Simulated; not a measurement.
Geometry optimisation, DFT PBE, scalar-relativistic, plane waves, PAW.

Input file:

```yaml
crystal:
  lattice:
    - [11.518769, 0.0, 0.0]
    - [3.83959, 6.650365, 0.0]
    - [0.0, 0.0, 20.578765]
  atoms:
    - { symbol: H, position: [0.1111111, 0.1666667, 0.0485938] }
    - { symbol: H, position: [0.4444444, 0.1666667, 0.0485938] }
    - { symbol: H, position: [0.7777778, 0.1666667, 0.0485938] }
    - { symbol: H, position: [0.1111111, 0.6666667, 0.0485938] }
    - { symbol: H, position: [0.4444444, 0.6666667, 0.0485938] }
    - { symbol: H, position: [0.7777778, 0.6666667, 0.0485938] }
    - { symbol: Si, position: [0.1111111, 0.1666667, 0.1214845] }
    - { symbol: Si, position: [0.4444444, 0.1666667, 0.1214845] }
    - { symbol: Si, position: [0.7777778, 0.1666667, 0.1214845] }
    - { symbol: Si, position: [0.1111111, 0.6666667, 0.1214845] }
    - { symbol: Si, position: [0.4444444, 0.6666667, 0.1214845] }
    - { symbol: Si, position: [0.7777778, 0.6666667, 0.1214845] }
    - { symbol: Si, position: [-0.1111111, 0.3333333, 0.15957] }
    - { symbol: Si, position: [0.2222222, 0.3333333, 0.15957] }
    - { symbol: Si, position: [0.5555556, 0.3333333, 0.15957] }
    - { symbol: Si, position: [-0.1111111, 0.8333333, 0.15957] }
    - { symbol: Si, position: [0.2222222, 0.8333333, 0.15957] }
    - { symbol: Si, position: [0.5555556, 0.8333333, 0.15957] }
    - { symbol: Si, position: [-0.1111111, 0.3333333, 0.2738265] }
    - { symbol: Si, position: [0.2222222, 0.3333333, 0.2738265] }
    - { symbol: Si, position: [0.5555556, 0.3333333, 0.2738265] }
    - { symbol: Si, position: [-0.1111111, 0.8333333, 0.2738265] }
    - { symbol: Si, position: [0.2222222, 0.8333333, 0.2738265] }
    - { symbol: Si, position: [0.5555556, 0.8333333, 0.2738265] }
    - { symbol: Si, position: [0.0, 0.0, 0.3119121] }
    - { symbol: Si, position: [0.3333333, 0.0, 0.3119121] }
    - { symbol: Si, position: [0.6666667, 0.0, 0.3119121] }
    - { symbol: Si, position: [0.0, 0.5, 0.3119121] }
    - { symbol: Si, position: [0.3333333, 0.5, 0.3119121] }
    - { symbol: Si, position: [0.6666667, 0.5, 0.3119121] }
    - { symbol: Cl, position: [0.3333333, 0.0, 0.4168746] }
    - { symbol: Cl, position: [0.6666667, 0.0, 0.4168746] }
    - { symbol: Cl, position: [0.0, 0.5, 0.4168746] }
    - { symbol: Cl, position: [0.3333333, 0.5, 0.4168746] }
    - { symbol: Cl, position: [0.6666667, 0.5, 0.4168746] }
    - { symbol: Si, position: [0.7741965, 0.6461247, 0.4542918] }
    - { symbol: H, position: [0.6267022, 0.7775676, 0.4650797] }
    - { symbol: H, position: [0.8340627, 0.4248876, 0.4650797] }
    - { symbol: H, position: [0.8618248, 0.7359187, 0.4650797] }
basis:
  ecutwfc: 420.0
kpoints:
  mp_grid: { grid: [2, 2, 1] }
hamiltonian:
  xc: pbe
  pseudopotentials: { kind: paw, paw: { folder: soft_1 } }
scf:
  occupations: { method: fermi_dirac, width: 0.05 }
  lower_state_search: "off"
relax:
  f_tol: 0.03
  max_steps: 60
  adjacent_minimum: "off"
  constraints: [{ sites: [0, 1, 2, 3, 4, 5, 6, 7, 8, 9, 10, 11] }]
```

Run as:

```bash
$ dft run input.yaml --threads 4 --pin off --max-ram 10240MiB --backend cpu --events-out ev --progress --plain --runs-dir out
```

Task: Where does it end, and by what steps?

Result: It converged. The force dipped under the threshold on the way, but the program's further checks kept it going. Limits of this set-up: coarse k mesh, thin slab, slab without dipole correction. After 34 steps the energy has fallen by 5.110 eV; H37 moved furthest, 3.74 Å. Parted: Cl33–Si36 (2.39 → 3.67 Å).

```json
{"step": "0", "energy less start (eV)": "0.0000", "largest force component (eV/Å)": "3.337", "accepted": "yes"}
{"step": "2", "energy less start (eV)": "-3.4263", "largest force component (eV/Å)": "0.842", "accepted": "yes"}
{"step": "4", "energy less start (eV)": "-4.2330", "largest force component (eV/Å)": "0.358", "accepted": "yes"}
{"step": "6", "energy less start (eV)": "-4.4387", "largest force component (eV/Å)": "0.215", "accepted": "yes"}
{"step": "8", "energy less start (eV)": "-4.5717", "largest force component (eV/Å)": "0.430", "accepted": "yes"}
{"step": "10", "energy less start (eV)": "-4.8085", "largest force component (eV/Å)": "0.390", "accepted": "yes"}
{"step": "12", "energy less start (eV)": "-4.9264", "largest force component (eV/Å)": "0.268", "accepted": "yes"}
{"step": "14", "energy less start (eV)": "-4.9548", "largest force component (eV/Å)": "0.096", "accepted": "yes"}
{"step": "16", "energy less start (eV)": "-4.9681", "largest force component (eV/Å)": "0.142", "accepted": "yes"}
{"step": "18", "energy less start (eV)": "-4.9844", "largest force component (eV/Å)": "0.255", "accepted": "yes"}
{"step": "20", "energy less start (eV)": "-5.0041", "largest force component (eV/Å)": "0.246", "accepted": "yes"}
{"step": "22", "energy less start (eV)": "-5.0287", "largest force component (eV/Å)": "0.102", "accepted": "yes"}
{"step": "24", "energy less start (eV)": "-5.0500", "largest force component (eV/Å)": "0.159", "accepted": "yes"}
{"step": "26", "energy less start (eV)": "-5.0723", "largest force component (eV/Å)": "0.222", "accepted": "yes"}
{"step": "28", "energy less start (eV)": "-5.0959", "largest force component (eV/Å)": "0.208", "accepted": "yes"}
{"step": "30", "energy less start (eV)": "-5.1051", "largest force component (eV/Å)": "0.098", "accepted": "yes"}
{"step": "32", "energy less start (eV)": "-5.1083", "largest force component (eV/Å)": "0.020", "accepted": "yes"}
{"step": "34", "energy less start (eV)": "-5.1096", "largest force component (eV/Å)": "0.012", "accepted": "yes"}
```

```xyz
39
Lattice="11.5188 0.0000 0.0000 3.8396 6.6504 0.0000 0.0000 0.0000 20.5788" Properties=species:S:1:pos:R:3
H 1.920 1.108 1.000
H 5.759 1.108 1.000
H 9.599 1.108 1.000
H 3.840 4.434 1.000
H 7.679 4.434 1.000
H 11.519 4.434 1.000
Si 1.920 1.108 2.500
Si 5.759 1.108 2.500
Si 9.599 1.108 2.500
Si 3.840 4.434 2.500
Si 7.679 4.434 2.500
Si 11.519 4.434 2.500
Si -0.008 2.219 3.285
Si 3.838 2.218 3.268
Si 7.683 2.218 3.255
Si 1.919 5.541 3.284
Si 5.758 5.542 3.285
Si 9.603 5.538 3.258
Si 0.065 2.022 5.660
Si 3.845 2.211 5.633
Si 7.645 2.206 5.624
Si 2.059 5.584 5.642
Si 5.642 5.609 5.644
Si 9.607 5.568 5.631
Si 0.008 -0.044 6.840
Si 3.792 -0.020 6.382
Si 7.752 -0.029 6.359
Si 1.899 3.337 6.350
Si 5.745 3.378 6.383
Si 9.666 3.276 6.146
Cl 3.809 0.009 8.476
Cl 7.750 0.050 8.466
Cl 1.866 3.322 8.459
Cl 5.739 3.355 8.476
Cl 9.493 3.590 8.556
Si 10.260 2.190 10.012
H 9.052 1.835 10.799
H 10.884 1.075 9.254
H 11.196 3.029 10.803
```

Time of the run: 8.8 min on 4 threads of Arm Neoverse N1 (shared host), peak memory 3.4 GiB.
